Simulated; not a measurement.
A structure relaxed at PBE0-D4/def2-SVP, charge 0, septet:

Cartesian coordinates in Å:
```
Eu 0.506 -1.258 -0.656
S -2.202 -1.462 -0.556
C -2.097 0.306 -0.136
H -1.106 0.614 0.273
H -2.836 0.555 0.638
H -2.299 0.923 -1.024
S 1.271 -0.206 -3.007
C 1.886 1.182 -2.000
H 1.631 1.118 -0.917
H 1.475 2.130 -2.374
H 2.984 1.236 -2.054
S 1.404 -0.131 1.623
C 0.077 -1.092 2.414
H -0.644 -1.554 1.693
H -0.539 -0.450 3.060
H 0.489 -1.911 3.025
```

Task: Give its formula, name or SMILES.

Result: Eu(SMe)3 (C3H9EuS3).

Task: Summarise the bond lengths by kind (pairs closer than 1.2 times the sum of covalent radii, bridged metal pairs left out).

Result: 3 × Eu–S 2.69 to 2.72 Å; 3 × C–Eu 3.08 to 3.11 Å; 3 × C–S 1.82 Å; 9 × C–H 1.10 to 1.12 Å. The metal has 6 neighbours: S 2.72 Å, C 3.08 Å, S 2.69 Å, C 3.11 Å, S 2.70 Å, C 3.10 Å.

In the def2 sets Eu takes a core potential; there is no spin–orbit coupling. With an open 4f shell the SCF may have ended on a state above the lowest. The charge 0 septet is spin-contaminated (final ⟨S²⟩ up to 12.69, 12.00 for a pure state). The relaxation made no stability test and no search for a lower SCF solution. No other spin state of charge 0 was run.

Cost: the PBE0-D4/def2-SVP relaxation behind this (16 atoms in its input) took 3.2 min (wall time) on 4 threads of Arm Neoverse V2. Launch command: `dft run in.yaml --threads 4 --pin off --events-out ev --progress --plain --max-ram 6963MiB`. The host was shared, and the program was a development build.
